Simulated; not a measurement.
Species: Th25+. Configuration: [Kr] 4d10 4f14 5s2 5p3. Method: scalar-relativistic Kohn-Sham, PBE, spin-unpolarised, spherical densities, point nucleus; computed with a radial shooting solver on a logarithmic mesh with Libxc functionals.

Unscreened Slater integrals over Kohn-Sham orbitals (eV).

\begin{tabular}{lr}
integral & value \\ \hline
F0(5p,5p) & 34.448 \\
F2(5p,5p) & 18.616 \\
F0(5p,5s) & 35.810 \\
G1(5p,5s) & 23.989 \\
F0(5p,4f) & 41.972 \\
F2(5p,4f) & 13.922 \\
G2(5p,4f) & 4.3753 \\
G4(5p,4f) & 4.0705 \\
F0(5p,4d) & 41.877 \\
F2(5p,4d) & 14.154 \\
G1(5p,4d) & 4.0053 \\
G3(5p,4d) & 4.0885 \\
F0(5s,5s) & 37.445 \\
F0(5s,4f) & 44.844 \\
G3(5s,4f) & 5.3543 \\
F0(5s,4d) & 44.735 \\
G2(5s,4d) & 5.2957 \\
F0(4f,4f) & 68.699 \\
F2(4f,4f) & 35.581 \\
F4(4f,4f) & 23.011 \\
F6(4f,4f) & 16.767 \\
F0(4f,4d) & 67.292 \\
F2(4f,4d) & 33.570 \\
F4(4f,4d) & 21.786 \\
G1(4f,4d) & 36.723 \\
G3(4f,4d) & 24.474 \\
G5(4f,4d) & 17.723 \\
F0(4d,4d) & 66.871 \\
F2(4d,4d) & 34.136 \\
F4(4d,4d) & 23.063 \\
\end{tabular}

Derived for the open shells (J is the average intra-shell exchange parameter used in DFT+U). 5p: J = F2/5 = 3.723 eV.

Cost: the run behind this took 0.15 s of wall time on one thread (processor not recorded).
